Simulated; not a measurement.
Species: Pa XI. Configuration: [Hg] 6p1 (the NIST ground configuration). Method: Dirac Kohn-Sham, BLYP, spin-unpolarised, spherical densities, finite nucleus; open shells fill j = l - 1/2 first; Fermi nuclear charge, rms radius 5.6995 fm; computed with a radial shooting solver on a logarithmic mesh with Libxc functionals.

Normalised radial functions P(r) = r R(r) (large component), r in bohr:

r           5p3/2    5f5/2
0.001308   0.0047   0.0000
0.001745   0.0080   0.0000
0.002327   0.0133   0.0000
0.003129   0.0224   0.0000
0.004173   0.0368   0.0000
0.005566   0.0593   0.0000
0.007423   0.0933   0.0001
0.009901   0.1426   0.0002
0.01321    0.2085   0.0004
0.01761    0.2871   0.0011
0.02349    0.3618   0.0029
0.03133    0.3967   0.0075
0.04179    0.3374   0.0185
0.05618    0.1273   0.0439
0.07494   -0.2034   0.0943
0.09995   -0.4996   0.1831
0.1333    -0.4875   0.3131
0.1778    -0.0160   0.4531
0.2371     0.6156   0.5220
0.3163     0.7348   0.4129
0.4218     0.0161   0.0744
0.5626    -0.9777  -0.4135
0.7504    -1.3650  -0.8486
1.001     -0.9801  -1.0224
1.346     -0.3929  -0.8653
1.795     -0.0873  -0.5145
2.394     -0.0091  -0.1974
3.193     -0.0004  -0.0419
4.258     0.0000  -0.0039

5p3/2: eigenvalue -318.61 eV, 3 radial nodes at r = 0.0633, 0.179, 0.424 bohr, <r> = 0.783 bohr, 90 % of the charge inside 1.11 bohr. 5f5/2 (empty): eigenvalue -127.64 eV, 1 radial node at r = 0.442 bohr, <r> = 1.16 bohr, 90 % of the charge inside 1.74 bohr.

The calculation behind this took 0.24 s of wall time on one thread (processor not recorded).
